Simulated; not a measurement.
A set of 12 reactions (ligand exchange), with CCSD(T)/CBS values in kJ/mol:

```json
{"reaction": "`C[SiH](F)CO` + CH₃NH₂ → `CN[SiH](C)F` + CH₃OH", "ΔE": "-86.6"}
{"reaction": "`NBN` + H₂S → `NBS` + NH₃", "ΔE": "22.5"}
{"reaction": "`C[Se]B(F)F` + NH₃ → `NB(F)F` + `C[SeH]`", "ΔE": "-52.7"}
{"reaction": "`[OH][GeH2][C]#C[SiH](O)F` + `O[SiH](O)O` → `O[SiH](O)O[SiH](O)F` + `C#[C][GeH2][OH]`", "ΔE": "-94.4"}
{"reaction": "`C[SiH2][O][GeH3]` + `CBN` → `CBN[SiH2]C` + `[OH][GeH3]`", "ΔE": "65.9"}
{"reaction": "`[SiH3]C1[SiH2]S1` + `CB(C)O` → `CB(C)O[SiH3]` + `C1[SiH2]S1`", "ΔE": "-69.0"}
{"reaction": "`[OH][Mg][Br]` + H₂S → `[OH][Mg][SH]` + HBr", "ΔE": "76.4"}
{"reaction": "`[AlH2][SiH2][SiH2][SiH3]` + `OCF` → `FCO[SiH3]` + `[AlH2][SiH2][SiH3]`", "ΔE": "-61.8"}
{"reaction": "`C=[N][SbH2]` + NH₃ → `[NH2][SbH2]` + `C=N`", "ΔE": "5.7"}
{"reaction": "`CB(F)[NH][AlH2]` + `[OH][AlH2]` → `[AlH2][O][AlH2]` + `CB(N)F`", "ΔE": "-67.3"}
{"reaction": "`[BH2][GaH][SiH3]` + `[OH][Ga]([Br])[Br]` → `[SiH3][O][Ga]([Br])[Br]` + `[BH2][GaH2]`", "ΔE": "-74.6"}
{"reaction": "`[BH2][GaH][SiH3]` + `N[AsH2]` → `B[AsH]N` + `[SiH3][GaH2]`", "ΔE": "-25.5"}
```

Gas-phase electronic energies from the program, PBE0-D4/def2-TZVP geometries. CBS: MP2 limit from def2 TZ/QZ plus the TZ coupled-cluster correction, frozen cores. This one scheme is used for every species. DFT in def2-TZVPP. B3LYP here is the variant with VWN-RPA as its local correlation; programs differ in this. Elements past krypton have def2 core potentials. For As, Br, Ga, Ge, Mg, Sb, Se outer-core shells are correlated without core-valence functions, which leaves a few kJ/mol of doubt a bond. Scalar relativity is left out up to krypton. One conformer a species, not always the lowest. Close contacts that the SMILES don't draw, and that count in the energies: H···Al 2.01 Å in `[AlH2][SiH2][SiH2][SiH3]`; Al···F 2.01 Å in `CB(F)[NH][AlH2]`.

**Question.** Give the mean, mean absolute and largest difference (level minus CCSD(T)/CBS, kJ/mol) for: PBE-D4, r2SCAN-D4, PBE0-D4, PBE, B3LYP, HF/def2-TZVPP, MP2/def2-TZVPP, SCS-MP2/def2-TZVPP, HF/def2-QZVPP, MP2/def2-QZVPP, SCS-MP2/def2-QZVPP, HF/CBS(def2), MP2/CBS(def2), CCSD/CBS(def2). (Best estimate.)

**Answer.** The calculation gave: 
```
             level   mean  mean absolute  largest
            PBE-D4    6.9            9.9     30.7
         r2SCAN-D4    1.8            2.9     10.1
           PBE0-D4    3.9            5.7     23.0
               PBE    6.6            8.9     28.4
             B3LYP   -1.9            6.2    -14.4
     HF/def2-TZVPP  -11.5           19.0    -49.5
    MP2/def2-TZVPP   -1.6            3.1     -7.8
SCS-MP2/def2-TZVPP   -3.5            4.8    -17.4
     HF/def2-QZVPP  -12.1           19.9    -51.6
    MP2/def2-QZVPP   -1.3            3.0     -7.7
SCS-MP2/def2-QZVPP   -3.4            4.6    -17.1
      HF/CBS(def2)  -12.2           20.0    -51.8
     MP2/CBS(def2)   -0.8            2.9     -5.9
    CCSD/CBS(def2)   -1.7            3.2     -7.2
```

The largest T1 diagnostic in the set is 0.015, for `C=[N][SbH2]` (customary mark 0.02).

CCSD(T)/CBS is a level of theory with its own doubt, and the functionals carry their triple-zeta basis error, so these figures describe this set and don't rank the functionals.

Wall times of runs on species here (2 to 15 atoms): PBE-D4/def2-TZVPP single point (44 runs), 0.2 to 9.5 s each on 2 to 4 threads, plus one NVIDIA H100 GPU for 2 of the runs; PBE0-D4/def2-TZVPP single point (44 runs), 0.25 to 14 s each on 2 to 4 threads, plus one NVIDIA H100 GPU for 2 of the runs; MP2/def2-QZVPP single point (37 runs), 3.8 to 54 s each on 2 to 4 threads, plus one NVIDIA H100 GPU for 3 of the runs; PBE0-D4/def2-TZVP relaxation (44 runs), 0.6 s to 5 min each on 2 to 4 threads, plus one NVIDIA H100 GPU for 3 of the runs; CCSD(T)/def2-QZVPP single point (7 runs), 6.5 to 87 s each on 2 to 4 threads; PBE0-D4/def2-TZVP vibrational analysis (41 runs), 2.9 s to 5.7 min each on 2 to 4 threads, plus one NVIDIA H100 GPU for one of the runs. They ran on various AMD EPYC, Arm Neoverse and Intel Xeon processors (where recorded). Some hosts and some GPUs were shared with other jobs. The program was a development build.
